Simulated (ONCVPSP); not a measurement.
## Cutoff test, americium, ONCV

```json
{
  "Element": "Am",
  "Generator": "ONCVPSP 4.0.1",
  "Type": "optimised norm-conserving Vanderbilt (ONCV)",
  "Functional": "LDA (Perdew-Zunger)",
  "Relativity": "scalar-relativistic",
  "Frozen core": "[Xe] 4f14 5d10",
  "Valence charge": "17",
  "Reference configuration": "5f6 6s2 6p6 6d1 7s2",
  "Partial waves": "6s+7s: rc 2.05 bohr, ncon 4, nbas 7, qcut 5.1 1/bohr, 2 projectors; 6p: rc 2.25 bohr, ncon 4, nbas 8, qcut 7.1 1/bohr, 3 projectors, debl 4 Ha; 6d: rc 2.80 bohr, ncon 4, nbas 8, qcut 4.1 1/bohr, 2 projectors, debl 1.6 Ha; 5f: rc 1.85 bohr, ncon 4, nbas 8, qcut 9.5 1/bohr, 2 projectors, debl 3.7 Ha",
  "Local potential": "polynomial inside 1.85 bohr (lpopt 5, dvloc0 4 Ha)",
  "Core correction": "Teter function, fcfact 4.75, rcfact 1.7"
}
```

For each optimised wave give the share of its norm inside rc, the residual kinetic energy above qcut (Ha) and the cutoffs (Ha) for errors of 10, 1, 0.1 and 0.01 mHa per electron.

| wave | norm inside rc | residual KE | 10 mHa | 1 mHa | 0.1 mHa | 0.01 mHa |
| --- | --- | --- | --- | --- | --- | --- |
| 6s | 0.928 | 1.6e-04 | 8.6 | 11.2 | 16.2 | 30.8 |
| 7s | 0.056 | 1.1e-04 | 7.0 | 10.6 | 13.7 | 31.1 |
| 6p | 0.838 | 2.6e-08 | 10.3 | 14.5 | 17.7 | 20.1 |
| p projector 2 | 0.133 | 5.8e-07 | 13.0 | 17.4 | 20.4 | 22.6 |
| p projector 3 | 0.104 | 1.2e-04 | 16.5 | 20.8 | 26.7 | 47.4 |
| 6d | 0.473 | 2.2e-06 | 3.9 | 5.4 | 6.7 | 7.8 |
| d projector 2 | 0.178 | 5.9e-05 | 5.0 | 6.6 | 8.3 | 16.4 |
| 5f | 0.852 | 2.2e-06 | 30.7 | 35.8 | 39.7 | 42.9 |
| f projector 2 | 0.232 | 5.4e-05 | 33.9 | 39.3 | 43.8 | 86.9 |

The occupied waves need 36 Ha and 40 Ha for 1 and 0.1 mHa.

Run time: the ONCVPSP run behind this took 6.3 s of wall time on one thread (processor not recorded). The command was `oncvpsp.x < Am.dat > Am.out`.
